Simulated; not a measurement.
MgMe(iPr) (C4H10Mg). The state is a singlet with charge 0. Geometry PBE-D4/def2-SVP, basis def2-TZVP.

| run | HOMO (eV) | LUMO (eV) |
| --- | --- | --- |
| A | -5.70 | -0.85 |
| B | -5.87 | -0.60 |
| C | -4.77 | -1.25 |
| D | -8.02 | 0.44 |
| E | -4.93 | -0.85 |
| F | -5.35 | -0.65 |

B3LYP takes the VWN-RPA correlation. Another isomer (singlet) lies 0.14 eV lower at PBE0-D4/def2-TZVP; other spin states weren't run for this one.

Q: The runs used B3LYP, PBE, PBE0, r2SCAN, r2SCANh, ωB97M-V. Estimate which is which.

A: A B3LYP (20 % exact exchange); B PBE0 (25 % exact exchange); C PBE (0 % exact exchange); D ωB97M-V (range-separated); E r2SCAN (0 % exact exchange); F r2SCANh (10 % exact exchange). Exact exchange lowers occupied and raises empty levels; among semilocal functionals meta-GGAs tend to open the gap a little, and such runs are hard to tell apart. The gap grows from 3.52 eV (PBE) to 8.46 eV (ωB97M-V).

Timing: 6 timed runs behind this (inputs of 15 atoms) took 3.8 to 14 s of wall time each (median 5.7 s), on 4 threads of Arm Neoverse N1. The hosts were shared, and the program was a development build.
